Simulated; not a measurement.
Values are calculated unless marked as measured or tabulated.
Species: Ac25+. Configuration: [Kr] 4d10 4f14 5s2 5p1 6d1 (not the ground configuration).

Level of theory: Dirac Kohn-Sham, PBEsol, spin-unpolarised, spherical densities, point nucleus; open shells are shared between the two j in proportion to 2j + 1 (a radial shooting solver on a logarithmic mesh with Libxc functionals).

Energy parts (eV):
| part | energy |
|---|---|
| total | -694219.10 |
| kinetic | 838437.59 |
| electron-nucleus | -1739222.15 |
| Hartree | 217963.48 |
| exchange-correlation | -11398.02 |

Orbitals (lengths in bohr, moments of r in powers of bohr):
| orbital | occ. | eigenvalue (eV) | <r> | <r^2> | small-component weight |
|---|---|---|---|---|---|
| 1s1/2 | 2 | -107527.1 | 0.01432 | 0.0002869 | 1.18e-01 |
| 2s1/2 | 2 | -20364.71 | 0.05940 | 0.004249 | 2.77e-02 |
| 2p1/2 | 2 | -19639.95 | 0.04831 | 0.002949 | 2.78e-02 |
| 2p3/2 | 4 | -16387.79 | 0.05813 | 0.004117 | 2.38e-02 |
| 3s1/2 | 2 | -5553.783 | 0.1544 | 0.02744 | 9.46e-03 |
| 3p1/2 | 2 | -5225.643 | 0.1453 | 0.02473 | 9.41e-03 |
| 3p3/2 | 4 | -4481.208 | 0.1630 | 0.03089 | 8.24e-03 |
| 3d3/2 | 4 | -3957.262 | 0.1408 | 0.02325 | 8.13e-03 |
| 3d5/2 | 6 | -3803.384 | 0.1460 | 0.02490 | 7.83e-03 |
| 4s1/2 | 2 | -1842.476 | 0.3354 | 0.1271 | 3.42e-03 |
| 4p1/2 | 2 | -1695.912 | 0.3341 | 0.1270 | 3.32e-03 |
| 4p3/2 | 4 | -1501.991 | 0.3686 | 0.1541 | 2.88e-03 |
| 4d3/2 | 4 | -1266.851 | 0.3652 | 0.1535 | 2.69e-03 |
| 4d5/2 | 6 | -1230.383 | 0.3755 | 0.1619 | 2.58e-03 |
| 4f5/2 | 6 | -921.8737 | 0.3630 | 0.1533 | 2.26e-03 |
| 4f7/2 | 8 | -912.3847 | 0.3678 | 0.1572 | 2.22e-03 |
| 5s1/2 | 2 | -827.4108 | 0.6593 | 0.4842 | 1.28e-03 |
| 5p1/2 | 0.333333 | -766.8269 | 0.6762 | 0.5109 | 1.22e-03 |
| 5p3/2 | 0.666667 | -709.3018 | 0.7287 | 0.5929 | 1.10e-03 |
| 6d3/2 | 0.4 | -376.5149 | 1.291 | 1.865 | 5.31e-04 |
| 6d5/2 | 0.6 | -371.6543 | 1.309 | 1.916 | 5.23e-04 |

The highest occupied level is 6d5/2 at -371.65 eV. Summed over all electrons, <r^2> = 8.819 bohr^2, which gives a Langevin (diamagnetic) susceptibility term of -6.98 x 10^-6 cm^3/mol.

Run time: the calculation behind this needed 0.23 s on one thread (processor not recorded).
